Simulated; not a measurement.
`CC(=N)O[SiH2]O` + `C=C[SiH](O)O` → `C=C[SiH](O)O[SiH2]O` + `CC(=N)O`  (ligand exchange at the Si–O bond)

Calculated with an electronic-structure code (gas phase, PBE0-D4/def2-TZVP geometries, no zero-point term in ΔE). CCSD(T)/CBS is the MP2 limit (def2-TZVPP, def2-QZVPP) plus CCSD(T) − MP2 in def2-TZVPP, frozen cores. DFT in def2-TZVPP. B3LYP here is the variant with VWN-RPA as its local correlation; programs differ in this. Each species was taken in one conformer, which may not be the lowest.

| level | ΔE (kJ/mol) | difference from CCSD(T)/CBS |
| --- | --- | --- |
| PBE-D4 | -13.8 | 1.6 |
| r2SCAN-D4 | -16.1 | -0.7 |
| PBE0-D4 | -15.9 | -0.5 |
| B3LYP-D4 | -18.3 | -2.9 |
| ωB97X-V | -15.9 | -0.5 |
| ωB97M-V | -15.0 | 0.4 |
| B2PLYP | -15.1 | 0.3 |
| PBE | -12.4 | 3.0 |
| r2SCAN | -15.5 | -0.1 |
| PBE0 | -14.3 | 1.1 |
| B3LYP | -16.1 | -0.7 |
| HF/def2-TZVPP | -22.3 | -6.9 |
| MP2/def2-TZVPP | -12.9 | 2.5 |
| SCS-MP2/def2-TZVPP | -14.9 | 0.5 |
| CCSD/def2-TZVPP | -15.9 | -0.5 |
| CCSD(T)/def2-TZVPP | -14.1 | 1.3 |
| HF/def2-QZVPP | -23.2 | -7.8 |
| MP2/def2-QZVPP | -14.0 | 1.4 |
| SCS-MP2/def2-QZVPP | -15.9 | -0.5 |
| HF/CBS(def2) | -23.3 | -7.9 |
| MP2/CBS(def2) | -14.2 | 1.2 |
| CCSD/CBS(def2) | -17.2 | -1.8 |
| CCSD(T)/CBS | -15.4 | 0 |

Largest T1 diagnostic among the species: 0.013.

In def2-TZVPP, CCSD(T) changes the Hartree–Fock value by +8.2 kJ/mol (the triples alone add +1.8 kJ/mol) and MP2 changes it by +9.4 kJ/mol.

CCSD(T)/CBS has its own doubt, a few kJ/mol and more with outer-core shells, so smaller differences from it don't rank the levels.

Wall-clock times of runs on species here (9 to 15 atoms): PBE-D4/def2-TZVPP single point (4 runs), 2.1 to 3.9 s each on 2 to 4 threads, plus one NVIDIA H100 GPU for 2 of the runs; PBE0-D4/def2-TZVP vibrational analysis (2 runs), 94 s to 2.1 min each on 2 to 4 threads. They ran on various AMD EPYC and Arm Neoverse processors. The hosts and some GPUs were shared, and the program was a development build.
